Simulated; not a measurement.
The astatine ion At2+, [Hg] 6p3. Method: non-relativistic Kohn-Sham, exchange-only LDA, spin-polarised, spherical densities, point nucleus; computed with a radial shooting solver on a logarithmic mesh with Libxc functionals. Every spin shell is full or empty, so the densities are truly spherical. Functionals are evaluated on that one density, not self-consistently. Rank these exchange functionals by their error against the exact value of the orbitals, and give that value: LDA, B88, PBE, revPBE, RPBE, PW86, OPTX, B86b, revTPSS, MS2, Tao-Mo, TASK.

Answer. Exact: -379.600 hartree. From best to worst, with 100 (|E| - |E exact|)/|E exact| (equal figures are ties): B86b -0.03, B88 +0.04, RPBE -0.25, revPBE -0.29, PBE -0.37, PW86 -0.44, MS2 -0.69, Tao-Mo -0.86, revTPSS -0.92, TASK -1.79, OPTX +1.94, LDA -3.73.

The calculation behind this took 0.42 s (wall time) on one thread (processor not recorded).
